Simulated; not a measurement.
Clusters of 10 atoms, binary: gap (eV) at several levels, gas phase, relaxed structures. Clusters are the lowest isomers that short searches found in that spin, judged at the geometry's level. Core potentials for Te in the def2 sets, no spin–orbit coupling. HOMO and LUMO are taken over both spins. Singlets are spin-restricted. Levels of anions in sets without diffuse functions are rough. A dash marks a value that wasn't run or was left out as unsound. The structures are stationary points that may keep the symmetry of their start. Remarks come from the PBE and PBE0 runs and from stability tests at other levels; not every state was tested.

```csv
species,state,geometry,PBE-D4/def2-SVP,B3LYP-D4/6-31G,PBE0-D4/def2-SVP,remarks
B8C2,singlet,PBE0-D4/def2-SVP,2.04,3.28,3.56,restricted SCF unstable in HF
Si2B8,singlet,PBE-D4/def2-SVP,1.34,2.32,2.53,restricted SCF unstable in HF
Al8Si2⁻,doublet,PBE-D4/def2-SVP,0.70,1.54,1.95,–
Si4C6,singlet,PBE-D4/def2-SVP,1.36,2.47,2.85,restricted SCF unstable in HF
Si4Ge6,singlet,PBE-D4/def2-SVP,1.55,–,2.77,–
AsSe9⁻,singlet,PBE-D4/def2-SVP,1.84,2.79,3.31,–
```

**Question.** Estimate the rows for P3Se7 (doublet, r2SCAN-D4/def2-SVP geometry); Ge3Te7 (singlet, PBE-D4/def2-SVP geometry).

**Answer.** 
```tsv
species	state	geometry	PBE-D4/def2-SVP	B3LYP-D4/6-31G	PBE0-D4/def2-SVP
P3Se7	doublet	r2SCAN-D4/def2-SVP	0.40	1.50	1.90
Ge3Te7	singlet	PBE-D4/def2-SVP	0.82	–	1.95
```

Timing: 47 timed runs behind this (inputs of 10 atoms) took 1.3 s to 4.4 min of wall time each (median 24 s), on 4 to 6 threads of various Arm Neoverse and Intel Xeon processors. For example: B3LYP-D4/6-31G single point (7 runs), 1.3 to 57 s each on 4 to 6 threads; r2SCAN-D4/def2-SVP relaxation, 4.2 min on 6 threads. Each time covers all that its run computed. The hosts were shared, and the program was a development build.
